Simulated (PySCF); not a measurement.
Isomers of C5H11FN2Si2, mass 174.044 u with the commonest isotopes. Level of theory: PBE0/pcSseg-1 in PySCF (dipole) on a GFN2-xTB geometry, gas phase. One conformer each, none proved a minimum here; rigid rotors.

Task: Order these by rotational constant A, smallest first.
A. `[CH3:1][SiH:2]([CH3:3])[n:4]1[n:5][c:6]([F:7])[cH:8][c:9]1[SiH3:10]` with C1–Si2–N4–N5 81°
B. `[N:1]#[C:2][CH2:3][C:4]1([Si@H:5]([F:6])[NH:7][SiH3:8])[CH2:9][CH2:10]1` with C2–C3–C4–Si5 -61°, C3–C4–Si5–F6 -168°, C4–Si5–N7–Si8 159°
C. `[N:1]#[C:2][CH2:3][Si@@H:4]([NH:5][SiH3:6])[C:7]1([F:8])[CH2:9][CH2:10]1` with C2–C3–Si4–N5 52°, C3–Si4–N5–Si6 147°, C3–Si4–C7–F8 -52°
D. `[CH3:1][c:2]1[c:3]([F:4])[cH:5][n:6][n:7]1[SiH2:8][CH2:9][SiH3:10]` with N6–N7–Si8–C9 39°, N7–Si8–C9–Si10 59°

Result: A (1026 MHz), C (1130 MHz), B (1254 MHz), D (1632 MHz).

Task: Order these by rotational constant B, largest first.
A. `[N:1]#[C:2][CH2:3][C:4]1([Si@H:5]([F:6])[NH:7][SiH3:8])[CH2:9][CH2:10]1` with C2–C3–C4–Si5 -61°, C3–C4–Si5–F6 -168°, C4–Si5–N7–Si8 159°
B. `[N:1]#[C:2][CH2:3][Si@@H:4]([NH:5][SiH3:6])[C:7]1([F:8])[CH2:9][CH2:10]1` with C2–C3–Si4–N5 52°, C3–Si4–N5–Si6 147°, C3–Si4–C7–F8 -52°
C. `[CH3:1][c:2]1[c:3]([F:4])[cH:5][n:6][n:7]1[SiH2:8][CH2:9][SiH3:10]` with N6–N7–Si8–C9 39°, N7–Si8–C9–Si10 59°
D. `[CH3:1][SiH:2]([CH3:3])[n:4]1[n:5][c:6]([F:7])[cH:8][c:9]1[SiH3:10]` with C1–Si2–N4–N5 81°

Result: D (827.2 MHz), A (752.2 MHz), B (731.3 MHz), C (573.7 MHz).

Task: Order these by out-of-plane moment Σ m c² = (Ia + Ib − Ic)/2, smallest first.
A. `[N:1]#[C:2][CH2:3][C:4]1([Si@H:5]([F:6])[NH:7][SiH3:8])[CH2:9][CH2:10]1` with C2–C3–C4–Si5 -61°, C3–C4–Si5–F6 -168°, C4–Si5–N7–Si8 159°
B. `[CH3:1][SiH:2]([CH3:3])[n:4]1[n:5][c:6]([F:7])[cH:8][c:9]1[SiH3:10]` with C1–Si2–N4–N5 81°
C. `[CH3:1][c:2]1[c:3]([F:4])[cH:5][n:6][n:7]1[SiH2:8][CH2:9][SiH3:10]` with N6–N7–Si8–C9 39°, N7–Si8–C9–Si10 59°
D. `[N:1]#[C:2][CH2:3][Si@@H:4]([NH:5][SiH3:6])[C:7]1([F:8])[CH2:9][CH2:10]1` with C2–C3–Si4–N5 52°, C3–Si4–N5–Si6 147°, C3–Si4–C7–F8 -52°

Result: A (62.10 u·Å²), D (73.82 u·Å²), B (75.49 u·Å²), C (109.55 u·Å²).

```csv
SMILES,point group,Ia (u·Å²),Ib (u·Å²),Ic (u·Å²),κ,μa (D),μb (D),μc (D)
N#CC[Si@@H](N[SiH3])C1(F)CC1,C1,447.34,691.04,990.74,-0.29,3.56,0.98,0.70
N#CCC1([Si@H](F)N[SiH3])CC1,C1,403.06,671.90,950.77,-0.39,2.41,1.31,0.59
C[SiH](C)n1nc(F)cc1[SiH3],C1,492.45,610.92,952.38,0.20,2.10,2.02,0.01
Cc1c(F)cnn1[SiH2]C[SiH3],C1,309.71,880.99,971.59,-0.90,1.39,1.90,0.45
```

Run times: 4 timed runs behind this (PBE0/pcSseg-1 NMR shielding; inputs of 21 atoms) needed 52 s to 2 min of wall time each, on one thread of Arm Neoverse N1 or Arm Neoverse V1. The hosts were shared with other jobs.
